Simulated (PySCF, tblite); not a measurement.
The geometries are computed with GFN2-xTB (gas phase). One conformer each, none proved a minimum here. Atom numbers follow the mapped SMILES.

Question: Order the C–N distances, shortest first.
A. N1–C2 in `[N:1]#[C:2][CH2:3][C@@H:4]1[CH2:5][O:6]1` with C2–C3–C4–C5 -85°
B. N1–C2 in `[NH2:1][CH2:2][C:3]#[C:4][CH:5]=[O:6]` with H–N1–C2–C3 -60° and 60°
C. C5–N7 in `[O:1]=[C:2]1[CH2:3][CH2:4][C:5](=[O:6])[NH:7]1`
D. C3–N4 in `[H]/[N:4]=[C:3](/[CH:2]=[CH2:1])[CH:5]=[O:6]` with C1–C2–C3–N4 0°, C2–C3–C5–O6 180°

Answer: A (1.142 Å), D (1.269 Å), C (1.378 Å), B (1.454 Å).

- 1.142 Å: drawn triple, nitrile nitrogen to nitrile carbon
- 1.269 Å: drawn double, imine carbon to imine nitrogen
- 1.378 Å: drawn single, amide carbonyl carbon to amide nitrogen, in a 5-membered ring
- 1.454 Å: drawn single, primary amine nitrogen to sp3 carbon bound to nitrogen

Question: Rank these C–O bonds from shortest to longest.
A. C2–O3 in `[CH3:1][CH2:2][O:3][CH2:4][C:5]1([S-:6])[CH2:7][CH2:8]1` (charge -1) with C1–C2–O3–C4 -170°, C2–O3–C4–C5 66°, O3–C4–C5–S6 -90°
B. O1–C2 in `[O:1]=[C:2]=[P:3][C:4]([F:5])=[C:6]([F:7])[F:8]` with C2–P3–C4–F5 0°
C. C5–O6 in `[NH2:1][CH2:2][C:3]#[C:4][CH:5]=[O:6]` with H–N1–C2–C3 -60° and 60°
D. C4–O6 in `[N:1]#[C:2][CH2:3][C@@H:4]1[CH2:5][O:6]1` with C2–C3–C4–C5 -85°

Answer: B (1.153 Å), C (1.203 Å), D (1.393 Å), A (1.414 Å).

- 1.153 Å: drawn double, ends: oxygen bonded to C; central carbon of cumulated double bonds
- 1.203 Å: drawn double, aldehyde carbon to aldehyde oxygen
- 1.393 Å: drawn single, sp3 carbon bound to oxygen to epoxide oxygen, in a 3-membered ring
- 1.414 Å: drawn single, sp3 carbon bound to oxygen to ether oxygen

Question: Order the C–C distances, shortest first.
A. C2–C3 in `[NH2:1][CH2:2][C:3]#[C:4][CH:5]=[O:6]` with H–N1–C2–C3 -60° and 60°
B. C3–C5 in `[H]/[N:4]=[C:3](/[CH:2]=[CH2:1])[CH:5]=[O:6]` with C1–C2–C3–N4 0°, C2–C3–C5–O6 180°
C. C2–C3 in `[N:1]#[C:2][CH2:3][C@@H:4]1[CH2:5][O:6]1` with C2–C3–C4–C5 -85°
D. C4–C6 in `[O:1]=[C:2]=[P:3][C:4]([F:5])=[C:6]([F:7])[F:8]` with C2–P3–C4–F5 0°
E. C4–C5 in `[O:1]=[C:2]1[CH2:3][CH2:4][C:5](=[O:6])[NH:7]1`

Answer: D (1.333 Å), C (1.442 Å), A (1.453 Å), B (1.505 Å), E (1.516 Å).

- 1.333 Å: drawn double, vinylic C–F carbon to =CF2 carbon
- 1.442 Å: drawn single, nitrile carbon to sp3 carbon next to a nitrile
- 1.453 Å: drawn single, sp3 carbon bound to nitrogen to alkyne carbon
- 1.505 Å: drawn single, imine carbon to aldehyde carbon
- 1.516 Å: drawn single, sp3 carbon next to a carbonyl to amide carbonyl carbon, in a 5-membered ring

Question: Order these C–C–N angles, narrowest first.
A. C3–C2–N7 in `[O:1]=[C:2]1[CH2:3][CH2:4][C:5](=[O:6])[NH:7]1`
B. N1–C2–C3 in `[N:1]#[C:2][CH2:3][C@@H:4]1[CH2:5][O:6]1` with C2–C3–C4–C5 -85°
C. C2–C3–N4 in `[H]/[N:4]=[C:3](/[CH:2]=[CH2:1])[CH:5]=[O:6]` with C1–C2–C3–N4 0°, C2–C3–C5–O6 180°
D. N1–C2–C3 in `[NH2:1][CH2:2][C:3]#[C:4][CH:5]=[O:6]` with H–N1–C2–C3 -60° and 60°

Answer: A (106.9°), D (114.5°), C (121.7°), B (179.4°).
